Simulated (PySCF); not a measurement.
## XPS shifts beside NMR shieldings

Compound: C7H12BN.
Cartesian coordinates in Å at the PBE0-D3(BJ)/def2-SVP level; atoms count from 1:
```
atom  x, y, z in Å
C1    -2.034    0.943    0.452
C2    -0.549    0.987    0.121
C3     0.031   -0.423   -0.011
C4     1.496   -0.435   -0.443
B5     2.372    0.676    0.216
C6     3.919    0.584    0.129
N7     5.076    0.511    0.072
C8     1.711    1.949    0.831
C9     0.226    1.799    1.162
H10   -2.204    0.438    1.418
H11   -2.601    0.393   -0.315
H12   -2.461    1.955    0.527
H13   -0.430    1.494   -0.857
H14   -0.583   -1.012   -0.713
H15   -0.065   -0.928    0.967
H16    1.577   -0.185   -1.525
H17    1.956   -1.434   -0.371
H18    1.850    2.701    0.023
H19    2.294    2.361    1.671
H20    0.119    1.297    2.140
H21   -0.243    2.789    1.282
```

Binding energies: PySCF 2.14.0, delta-SCF UKS SCAN, pcX-2 on the ionised atom, pcseg-1 elsewhere, spin-free X2C. Shieldings: GIAO CAM-B3LYP/pcSseg-1, non-relativistic, same geometry.

```json
{"atom": "C1", "C 1s (eV)": "290.62"}
{"atom": "C2", "C 1s (eV)": "290.65"}
{"atom": "C3", "C 1s (eV)": "290.63"}
{"atom": "C4", "C 1s (eV)": "290.41"}
{"atom": "C6", "C 1s (eV)": "291.60"}
```

Q: What are the absolute isotropic shieldings of these atoms?

A: 
| atom | environment | C 1s (eV) | isotropic shielding (ppm) |
| --- | --- | --- | --- |
| C4 | sp3 carbon bound to boron | 290.41 | 151.8 |
| C1 | methyl carbon | 290.62 | 157.8 |
| C3 | ring CH2 carbon | 290.63 | 149.4 |
| C2 | sp3 CH carbon | 290.65 | 147.6 |
| C6 | cyano carbon | 291.60 | 51.4 |

Q: Among the listed atoms, is the one with the highest binding energy also the least shielded?

A: Yes: C6 has both (291.60 eV, 51.4 ppm).

By binding energy: C4 < C1 ≈ C3 ≈ C2 < C6. By shielding: C6 < C2 < C3 < C4 < C1.

Of atoms equivalent by bonding only the ionised one is listed; its partners' own values can differ in this conformer. Geometry: PBE0-D3(BJ)/def2-SVP, one conformer, isolated molecule.

Of two timed runs behind this (inputs of 21 atoms), the shorter took 37 s of wall time and the longer 2.6 min, on one thread of Intel Xeon 6975P-C. Of these: CAM-B3LYP/pcSseg-1 NMR shielding, 37 s. The hosts were shared, so the times are rough.
